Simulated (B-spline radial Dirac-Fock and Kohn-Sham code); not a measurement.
## Magnetic form factor of the 5f shell of Am

System: the free americium atom, [Rn] 5f7 6d1 7s1 (an excited configuration).

The run's input, task.json:

```json
{"items": [{
  "Z": 95,
  "q": 0,
  "cfg": [[1, 0, 2], [2, 0, 2], [2, 1, 6], [3, 0, 2], [3, 1, 6], [3, 2, 10], [4, 0, 2], [4, 1, 6], [4, 2, 10], [4, 3, 14], [5, 0, 2], [5, 1, 6], [5, 2, 10], [5, 3, 7], [6, 0, 2], [6, 1, 6], [6, 2, 1], [7, 0, 1]],
  "A": 243,
  "rrms": 5.9048,
  "do": ["scatter"],
  "s": [0.0, 0.05, 0.1, 0.15, 0.2, 0.25, 0.3, 0.35, 0.4, 0.45, 0.5, 0.6, 0.7, 0.8, 0.9, 1.0, 1.1, 1.2, 1.4, 1.6, 1.8, 2.0, 2.5, 3.0, 3.5, 4.0, 5.0, 6.0],
  "pz": [0, 0.1, 0.2, 0.3, 0.4, 0.5, 0.6, 0.8, 1.0, 1.2, 1.4, 1.6, 1.8, 2.0, 2.5, 3.0, 4.0, 5.0, 7.0, 10.0, 15.0, 20.0, 30.0, 40.0, 60.0, 100.0],
  "hv_scatter": [1000, 8047.8, 17479.3, 20000, 50000, 100000, 200000, 1000000]
}]}
```

Launch: `python xray_run.py task.json out`

The computed values come from an atomic code on a B-spline grid: relativistic Hartree-Fock (Dirac-Fock) wave functions, averaged over the configuration. ⟨j_K⟩ is the integral of the 5f radial density with the spherical Bessel function j_K(4πsr), s = sin θ/λ.

```csv
s (Å⁻¹),⟨j0⟩,⟨j2⟩,⟨j4⟩,⟨j6⟩
0,1.0000,0.0000,0.0000,0.0000
0.05,0.9602,0.0157,0.0002,0.0000
0.1,0.8540,0.0556,0.0020,0.0001
0.15,0.7100,0.1044,0.0078,0.0006
0.2,0.5566,0.1488,0.0182,0.0021
0.25,0.4132,0.1814,0.0320,0.0050
0.3,0.2898,0.2000,0.0474,0.0094
0.35,0.1903,0.2053,0.0625,0.0151
0.4,0.1142,0.1999,0.0760,0.0216
0.45,0.0591,0.1865,0.0870,0.0285
0.5,0.0215,0.1680,0.0950,0.0354
0.6,-0.0154,0.1244,0.1018,0.0478
0.7,-0.0212,0.0823,0.0981,0.0569
0.8,-0.0130,0.0482,0.0873,0.0618
0.9,-0.0010,0.0237,0.0727,0.0626
1,0.0096,0.0082,0.0572,0.0601
1.1,0.0170,-0.0003,0.0426,0.0552
1.2,0.0210,-0.0036,0.0298,0.0487
1.4,0.0211,-0.0021,0.0117,0.0343
1.6,0.0157,0.0031,0.0023,0.0213
```

Radial moments of the shell: ⟨r²⟩ = 2.224, ⟨r⁴⟩ = 12.53, ⟨r⁶⟩ = 173.2 in powers of bohr.
